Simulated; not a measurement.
```yaml
crystal:
  periodic: [false, false, false]
  atoms:
    - {symbol: Os, position_ang: [0.173982, 0.208871, -0.388853]}
    - {symbol: C, position_ang: [-1.041978, -0.024548, 1.433597]}
    - {symbol: C, position_ang: [-0.475685, 1.227219, 1.453521]}
    - {symbol: C, position_ang: [0.900625, 1.087867, 1.484081]}
    - {symbol: C, position_ang: [1.179386, -0.270492, 1.513363]}
    - {symbol: C, position_ang: [-0.007976, -0.957262, 1.475155]}
    - {symbol: H, position_ang: [-2.073222, -0.240543, 1.430975]}
    - {symbol: H, position_ang: [-1.001939, 2.140959, 1.440797]}
    - {symbol: H, position_ang: [1.604387, 1.869432, 1.541126]}
    - {symbol: H, position_ang: [2.139981, -0.702771, 1.558659]}
    - {symbol: H, position_ang: [-0.117209, -2.005122, 1.508926]}
    - {symbol: C, position_ang: [1.711230, 0.004564, -1.386621]}
    - {symbol: O, position_ang: [2.672923, -0.115733, -1.920216]}
    - {symbol: C, position_ang: [-0.361511, 1.601603, -1.472074]}
    - {symbol: O, position_ang: [-0.694309, 2.475600, -2.062838]}
    - {symbol: P, position_ang: [-0.887037, -1.219079, -1.623999]}
    - {symbol: F, position_ang: [-0.366066, -2.650545, -1.623726]}
    - {symbol: F, position_ang: [-1.013472, -0.961390, -3.116562]}
    - {symbol: F, position_ang: [-2.342120, -1.468638, -1.245320]}
basis:
  gaussian: {orbitals: def2-SVPD}
total_charge: 1
hamiltonian: {xc: {name: CAM-B3LYP}, dispersion: d3bjatm}
scf: {omitted_lower_state_checks: [starts]}
output: {forces: true}
```

```sh
$ dft run in.yaml --threads 6 --pin off --events-out ev --progress --plain --max-ram 7833MiB
```

It prints (some lines left out):

```
Functional definition: CAM-B3LYP
3011 factors; their error is unknown
1012 factors; integrals over basis functions are off by at most 2.8e-5 eV
mean field evaluation 1: about -31298.9623 eV, gradient 9.2e1 eV
mean field evaluation 2: about -31286.6213 eV, gradient 1.3e2 eV
mean field evaluation 4: about -31313.7298 eV, gradient 1.2e1 eV
mean field evaluation 8: about -31313.9831 eV, gradient 2.3e-1 eV
mean field evaluation 16: about -31314.0658 eV, gradient 2.2e-3 eV
mean field -31314.06575760 eV, -1150.7706911558 hartree, gradient 4.3e-5 eV, S^2 0.000000; 0 other end points of the search recorded, 0 dependent functions left out
reference -31314.06595854 eV, -1150.7706985400 hartree; 60, 60 occupied and 294, 294 virtual orbitals, 3011 factors
Total energy: -31314.76109784 eV, -1150.7962444382 hartree
Atom 0 at     0.173982     0.208871    -0.388853 Å, force    -0.399023    -0.439533     1.314802 eV/Å
Atom 1 at    -1.041978    -0.024548     1.433597 Å, force    -1.610105    -0.430998     0.520683 eV/Å
Atom 2 at    -0.475685     1.227219     1.453521 Å, force    -0.826060     1.505817     0.632051 eV/Å
Atom 3 at     0.900625     1.087867     1.484081 Å, force     1.129929     1.255321     0.618715 eV/Å
Atom 4 at     1.179386    -0.270492     1.513363 Å, force     1.555566    -0.618623     0.690258 eV/Å
Atom 5 at    -0.007976    -0.957262     1.475155 Å, force    -0.315815    -1.647219     0.553957 eV/Å
Atom 6 at    -2.073222    -0.240543     1.430975 Å, force    -1.304888    -0.260990     0.030691 eV/Å
Atom 7 at    -1.001939     2.140959     1.440797 Å, force    -0.658001     1.142587     0.017107 eV/Å
Atom 8 at     1.604387     1.869432     1.541126 Å, force     0.886554     0.988042     0.099451 eV/Å
Atom 9 at     2.139981    -0.702771     1.558659 Å, force     1.202416    -0.541548     0.091501 eV/Å
Atom 10 at    -0.117209    -2.005122     1.508926 Å, force    -0.138259    -1.318728     0.077080 eV/Å
Atom 11 at     1.711230     0.004564    -1.386621 Å, force    -0.967869     0.080456     0.373763 eV/Å
Atom 12 at     2.672923    -0.115733    -1.920216 Å, force     3.511378    -0.434715    -1.965051 eV/Å
Atom 13 at    -0.361511     1.601603    -1.472074 Å, force     0.304511    -0.863306     0.454820 eV/Å
Atom 14 at    -0.694309     2.475600    -2.062838 Å, force    -1.208781     3.187746    -2.173099 eV/Å
Atom 15 at    -0.887037    -1.219079    -1.623999 Å, force     0.521518     0.688955     0.521653 eV/Å
Atom 16 at    -0.366066    -2.650545    -1.623726 Å, force     0.717352    -2.177746    -0.064882 eV/Å
Atom 17 at    -1.013472    -0.961390    -3.116562 Å, force    -0.226850     0.321151    -2.285399 eV/Å
Atom 18 at    -2.342120    -1.468638    -1.245320 Å, force    -2.173574    -0.436670     0.491898 eV/Å
Dipole moment:     0.075798     0.145076     0.900167 e Å
Checks for a lower state left out: starts
```

Run time 46 s (6 threads of Intel Xeon on a shared host), peak host memory 2.1 GiB.

In the def2 sets Os takes a core potential; there is no spin–orbit coupling.

The dipole of an ion depends on the origin.
